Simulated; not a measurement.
Reaction (ligand exchange at the Si–O bond): `[SiH3][O][SbH2]` + `CC(O)O` → `CC(O)O[SiH3]` + `[OH][SbH2]`

Program: an electronic-structure code. Geometries: PBE0-D4/def2-TZVP. ΔE: electronic, gas phase. CBS: MP2 limit from def2 TZ/QZ plus the TZ coupled-cluster correction, frozen cores. Functionals use def2-TZVPP. B3LYP here is the variant with VWN-RPA as its local correlation; programs differ in this. def2 core potentials past Kr. For Sb outer-core shells are correlated without core-valence functions, which leaves a few kJ/mol of doubt a bond. One conformer a species, not always the lowest.

Task: Is it downhill or uphill in electronic energy at CCSD(T)/CBS, and by how much? (Estimate.)

Result: the program gave: Uphill: ΔE = +5.3 kcal/mol.

Task: What do these levels give: PBE-D4, r2SCAN-D4, PBE0-D4, B3LYP-D4, ωB97M-V, B2PLYP, r2SCAN, B3LYP, HF/def2-QZVPP, SCS-MP2/def2-QZVPP, MP2/CBS(def2), CCSD/CBS(def2)? (Best estimate.)

Result: Computed: PBE-D4 4.4, r2SCAN-D4 4.7, PBE0-D4 5.0, B3LYP-D4 5.0, ωB97M-V 5.2, B2PLYP 5.4, r2SCAN 4.8, B3LYP 5.3, HF/def2-QZVPP 6.9, SCS-MP2/def2-QZVPP 5.7, MP2/CBS(def2) 5.4, CCSD/CBS(def2) 5.6 kcal/mol.

Largest T1 diagnostic among the species: 0.014.

In def2-TZVPP, CCSD(T) changes the Hartree–Fock value by −1.4 kcal/mol (the triples alone add −0.3 kcal/mol) and MP2 changes it by −1.4 kcal/mol.

Wall times of runs on species here (5 to 13 atoms): PBE-D4/def2-TZVPP single point (4 runs), 1.2 to 2.8 s each on 2 to 4 threads; PBE0-D4/def2-TZVP vibrational analysis (3 runs), 27 s to 2 min each on 2 threads. They ran on Arm Neoverse V1 or Arm Neoverse V2. The hosts were shared with other jobs. The program was a development build.
